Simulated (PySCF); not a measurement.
C₃H₁₀GeO₂.
SMILES: `[O]([C@H](OC)C)[GeH3]`

The closed-shell SCF was solved with PySCF and density fitting under several settings on one GFN2-xTB geometry (grid level 2 and gas phase unless stated).

| settings | basis functions | SCF cycles | E (Eh) | HOMO (eV) | LUMO (eV) | dipole (D) |
| --- | --- | --- | --- | --- | --- | --- |
| PBE0/pcSseg-1 | 176 | 12 | -2346.9590 | -7.28 | 1.06 | 2.26 |
| PBE0/def2-SVPD | 224 | 11 | -2346.7655 | -7.33 | 0.49 | 2.10 |
| B97-D/ANO-RCC-VDZP, IEF-PCM tetrahydrofuran, energy threshold 1e-07 Eh | 147 | 9 | -2335.4640 | -5.76 | -0.08 | 2.49 |
| PBE0/6-31G*, IEF-PCM chloroform | 122 | 11 | -2346.9136 | -7.05 | 0.92 | 2.44 |
| OPBE/6-31G, IEF-PCM dimethylsulfoxide, start guess vsap | 92 | 14 | -2347.7894 | -5.54 | 0.13 | 2.98 |
| PBE0/3-21G, damping 0.3 at the start, DIIS from the seventh cycle | 87 | 13 | -2335.6788 | -6.79 | 1.48 | 2.44 |

Problem. Estimate the row for these settings: HCTH407/def2-SVPD, IEF-PCM tetrahydrofuran, grid level 4, start guess sap.

Solution. 
```
                                                                 settings  basis functions  SCF cycles      E (Eh)  HOMO (eV)  LUMO (eV)  dipole (D)
HCTH407/def2-SVPD, IEF-PCM tetrahydrofuran, grid level 4, start guess sap              224          15  -2348.4383      -6.04      -0.48        2.49
```

Problem. Over all rows, what range does the HOMO–LUMO gap span?

Solution. From 5.56 eV (HCTH407/def2-SVPD, IEF-PCM tetrahydrofuran, grid level 4, start guess sap) to 8.34 eV (PBE0/pcSseg-1). The functional of the narrowest has no exact exchange, that of the widest 25 % exact exchange.

Problem. Compare two rows with the functional PBE0: PBE0/3-21G, damping 0.3 at the start, DIIS from the seventh cycle and PBE0/def2-SVPD. Which energy is lower, and by how much?

Solution. PBE0/def2-SVPD (224 functions) lies 11.0867 Eh or 6957 kcal/mol below PBE0/3-21G, damping 0.3 at the start, DIIS from the seventh cycle (87 functions).

B97-D ran without the empirical dispersion term, which would shift the total energy alone. Cycle counts include a coarse-grid stage where the run had one. All basis functions are spherical, in the Pople sets too. ANO-RCC sets were contracted for a scalar-relativistic Hamiltonian, but ran non-relativistically here. The species at its GFN2-xTB geometry (one conformer only).

Shape of the structure used: `[CH3:1][O:2][C@H:3]([CH3:4])[O:5][GeH3:6]`: C1–O2–C3–C4 -75°, O2–C3–O5–Ge6 12°.

Wall times with 16 atoms in the input: TDDFT PBE0/3-21G, 9.9 s; OPBE/6-31G NMR shielding, 12 s; PBE0/6-31G* NMR shielding, 15 s; PBE0/pcSseg-1 NMR shielding, 27 s; B97-D/ANO-RCC-VDZP NMR shielding, 35 s; TDDFT PBE0/def2-SVPD, 47 s; HCTH407/def2-SVPD indirect spin-spin coupling, 77 s. They ran on one thread of Arm Neoverse V2. The times give a sense of scale, and aren't a controlled comparison. The hosts were shared with other jobs, which can slow a run.
